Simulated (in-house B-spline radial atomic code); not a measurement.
Response and correlation of Pa LXXXII (Pa81+)

Closed shell [He] 2s2 2p6. Computed with a B-spline radial code for spherical atoms: Dirac-Hartree-Fock, relativistic RPA (time-dependent Dirac-Hartree-Fock) for the response and second-order many-body perturbation theory for correlation, no-pair Dirac-Coulomb Hamiltonian, finite nucleus.

| multipole (bohr³, bohr⁵, bohr⁷) | uncoupled | coupled RPA |
| --- | --- | --- |
| dipole | 1.6805e-05 | 1.6862e-05 |
| quadrupole | 8.5115e-08 | ? |
| octupole | 7.2412e-10 | 7.338e-10 |

(1) What is the coupled quadrupole polarisability?

(2) Which subshells carry the dipole polarisability?

(3) What does the dipole shielding factor come to?

Dipole polarisability at imaginary frequency:

```json
{"u (Eh)": "0", "α(iu) (bohr³)": "1.686e-05"}
{"u (Eh)": "37.1", "α(iu) (bohr³)": "1.68e-05"}
{"u (Eh)": "111", "α(iu) (bohr³)": "1.629e-05"}
{"u (Eh)": "223", "α(iu) (bohr³)": "1.478e-05"}
{"u (Eh)": "371", "α(iu) (bohr³)": "1.22e-05"}
{"u (Eh)": "743", "α(iu) (bohr³)": "6.924e-06"}
{"u (Eh)": "1490", "α(iu) (bohr³)": "2.683e-06"}
{"u (Eh)": "3710", "α(iu) (bohr³)": "5.524e-07"}
```

(4) What dispersion coefficients follow for two such ions (the dispersion part alone)?

Lowest J = 1 odd-parity excitations:

| energy (eV) | oscillator strength | leading channel | weight |
| --- | --- | --- | --- |
| 12630 | 0.189 | 2p3/2 → s1/2 | 1.0 |
| 14097 | 0.116 | 2p3/2 → d3/2 | 0.99 |
| 14381 | 2.31 | 2p3/2 → d5/2 | 0.99 |
| 16368 | 0.0306 | 2p1/2 → s1/2 | 1.0 |
| 17257 | 0.275 | 2s1/2 → p1/2 | 0.999 |
| 17872 | 0.927 | 2p1/2 → d3/2 | 0.998 |
| 18173 | 0.0254 | 2p3/2 → s1/2 | 1.0 |
| 18313 | 0.211 | 2s1/2 → p3/2 | 0.999 |

Second-order correlation energy by the highest angular momentum of the excited pair (hartree): s -0.03207, p -0.175, d -0.1912, f -0.0502, g -0.01874, h -0.006965, i -0.00315, k -0.001629.

(5) What is the second-order correlation energy at the partial-wave limit?

Answers

(1) 8.6278e-08 atomic units, +1 % against the uncoupled value.

(2) 2p3/2 71.2 %, 2p1/2 18.5 %, 2s1/2 10.2 %.

(3) The dipole shielding factor is 0.110, against the exact N/Z = 10/91 = 0.110 of the non-relativistic theorem.

(4) C6 = (3/π)∫α(iu)²du = 1.318e-07 hartree·bohr⁶ and C8 = 3.619e-09 hartree·bohr⁸.

(5) The listed waves sum to -0.47896 hartree; extrapolating the increments as (l + 1/2)⁻⁴ gives -0.48229 hartree, -1.31 eV per electron.

Time and hardware: the run behind this needed 0.9 s of wall time on one thread (processor not recorded).
